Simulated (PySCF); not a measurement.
B3LYP has the VWN-RPA correlation part, as in Gaussian. 

Method: PySCF with B3LYP-D3(BJ)/def2-TZVP.

```python
import json, numpy as np
from pyscf import gto, dft
from fastk import lowrank_exchange
atoms = """
Si    -0.814515    -1.071621     0.095369
Si    -0.519855     1.245266     0.005711
Si     1.334394    -0.173612    -0.101082
H     -1.406724    -1.757513    -1.074231
H     -1.211622    -1.687329     1.380799
H     -0.933140     1.966390    -1.218339
H     -0.738032     2.036579     1.236705
H      2.242299    -0.243982     1.065057
H      2.047196    -0.314173    -1.389988
"""
def scf(charge, spin, dm0=None):
    mol = gto.M(atom=atoms, basis='def2-tzvp', ecp={}, charge=charge, spin=spin, verbose=4, max_memory=1680)
    mf = dft.KS(mol, xc='b3lyp').density_fit(auxbasis="def2-universal-jkfit")
    mf.disp = 'd3bj'
    mf.grids.level = 3
    mf.conv_tol = 1e-8
    mf.max_cycle = 60
    mf.kernel(dm0)
    if not mf.converged:
        mf = mf.newton().run(mf.mo_coeff, mf.mo_occ).undo_soscf()
    return mf
mf = scf(0, 0)
lowrank_exchange(mf)  # same exchange matrices as the stock routine, built faster for response steps
e, occ = np.ravel(mf.mo_energy), np.ravel(mf.mo_occ)
ev = 27.211386245988
occupied, empty = np.sort(e[occ > 0]) * ev, np.sort(e[occ == 0]) * ev
print("highest occupied levels (eV):", np.round(occupied[-6:], 3))
print("lowest empty levels (eV):", np.round(empty[:6], 3))
res = dict(converged=bool(mf.converged), energy=mf.e_tot, dispersion=float(mf.get_dispersion()) if mf.do_disp() else 0.0, nlc=bool(mf.do_nlc()), nao=mf.mol.nao, cycles=mf.cycles,
           occupied=occupied[-8:].tolist(), empty=empty[:8].tolist(), dipole=mf.dip_moment().tolist(), s2=float(mf.spin_square()[0]),
           mulliken=mf.mulliken_pop(verbose=3)[1].tolist(), meta_lowdin=mf.mulliken_meta(verbose=3)[1].tolist())
mf.grids = dft.gen_grid.Grids(mf.mol).set(level=1).build()  # coarser grid for the response steps
res["stable_to_uks"] = bool(mf.stability(internal=False, external=True, return_status=True)[3])
json.dump(res, open("result.json", "w"))
```

Output (fastk is a local helper that only speeds up exchange builds; the second block of atomic charges is the meta-Löwdin one):

```
nuclear repulsion = 192.209532968791
number of shells = 63
number of NR pGTOs = 237
number of NR cGTOs = 147
basis = def2-tzvp
ecp = {}

******** <class 'pyscf.df.df_jk.DFRKS'> ********
method = DFRKS
initial guess = minao
damping factor = 0
level_shift factor = 0
DIIS = <class 'pyscf.scf.diis.CDIIS'>
diis_start_cycle = 1
diis_space = 8
diis_damp = 0
SCF conv_tol = 1e-08
SCF conv_tol_grad = None
SCF max_cycles = 60
direct_scf = False
XC library pyscf.dft.libxc version 7.1.2
    S. Lehtola, C. Steigemann, M. J. T. Oliveira, and M. A. L. Marques,  SoftwareX 7, 1–5 (2018)
XC functionals = b3lyp
    P. J. Stephens, F. J. Devlin, C. F. Chabalowski, and M. J. Frisch,  J. Phys. Chem. 98, 11623 (1994)
radial grids:
    Treutler-Ahlrichs [JCP 102, 346 (1995); DOI:10.1063/1.469408] (M4) radial grids

becke partition: Becke, JCP 88, 2547 (1988); DOI:10.1063/1.454033
grids dens level: 3
symmetrized grids: False
small_rho_cutoff = 0
Initial guess from minao.
tot grids = 116392
******** <class 'pyscf.df.df.DF'> ********
auxbasis = def2-universal-jkfit
Calc dispersion correction with DFTD3.
Parameters: xc=b3lyp, version=d3bj, atm=False
init E= -872.077097687509
  HOMO = -0.252418246043676  LUMO = -0.0849859331926854  gap/eV = 4.55607
cycle= 1 E= -872.138567901979  delta_E= -0.0615  |g|= 0.156  |ddm|=  2.2
  HOMO = -0.239640107396883  LUMO = -0.0370173399367477  gap/eV = 5.51365
cycle= 2 E= -872.14238122065  delta_E= -0.00381  |g|= 0.0593  |ddm|= 0.199
  HOMO = -0.249281220069131  LUMO = -0.0475584293276992  gap/eV = 5.48916
cycle= 3 E= -872.142805810239  delta_E= -0.000425  |g|= 0.0185  |ddm|= 0.0482
  HOMO = -0.245879716298605  LUMO = -0.0440981174638662  gap/eV = 5.49076
cycle= 4 E= -872.142916740165  delta_E= -0.000111  |g|= 0.00852  |ddm|= 0.0257
  HOMO = -0.247152570859011  LUMO = -0.0452038669357897  gap/eV = 5.49530
cycle= 5 E= -872.142939733305  delta_E= -2.3e-05  |g|= 0.000415  |ddm|= 0.00769
  HOMO = -0.247048233159246  LUMO = -0.0450982305241432  gap/eV = 5.49534
cycle= 6 E= -872.142939789342  delta_E= -5.6e-08  |g|= 4.39e-05  |ddm|= 0.000624
  HOMO = -0.247052710573348  LUMO = -0.0450990167360885  gap/eV = 5.49544
cycle= 7 E= -872.142939789894  delta_E= -5.53e-10  |g|= 6.7e-06  |ddm|= 6.84e-05
  HOMO = -0.247050962854875  LUMO = -0.0450981950077143  gap/eV = 5.49541
Extra cycle  E= -872.142939789905  delta_E= -1.07e-11  |g|= 5.06e-06  |ddm|= 1.56e-05
converged SCF energy = -872.142939789905
highest occupied levels (eV): [-10.451 -10.041  -9.623  -9.623  -6.723  -6.723]
lowest empty levels (eV): [-1.227 -0.17  -0.17   0.03   0.157  1.864]
Calc dispersion correction with DFTD3.
Parameters: xc=b3lyp, version=d3bj, atm=False
Dipole moment(X, Y, Z, Debye):  0.00005,  0.00007,  0.00000
 ** Mulliken atomic charges  **
charge of    0Si =      0.05137
charge of    1Si =      0.05138
charge of    2Si =      0.05137
charge of    3H =     -0.02569
charge of    4H =     -0.02569
charge of    5H =     -0.02569
charge of    6H =     -0.02569
charge of    7H =     -0.02569
charge of    8H =     -0.02569
 ** Mulliken atomic charges  **
charge of    0Si =      0.11970
charge of    1Si =      0.11971
charge of    2Si =      0.11971
charge of    3H =     -0.05985
charge of    4H =     -0.05985
charge of    5H =     -0.05985
charge of    6H =     -0.05985
charge of    7H =     -0.05985
charge of    8H =     -0.05985
tot grids = 34072
rhf_real2complex: lowest eigs of H = [0.15333042 0.15333368 0.19890888]
<class 'pyscf.df.df_jk.DFRKS'> wavefunction is stable in the real -> complex stability analysis
rhf_external: lowest eigs of H = [0.12745063 0.12753842 0.1510265 ]
<class 'pyscf.df.df_jk.DFRKS'> wavefunction is stable in the RHF/RKS -> UHF/UKS stability analysis
```

Cost: around 40 core-seconds (rough).
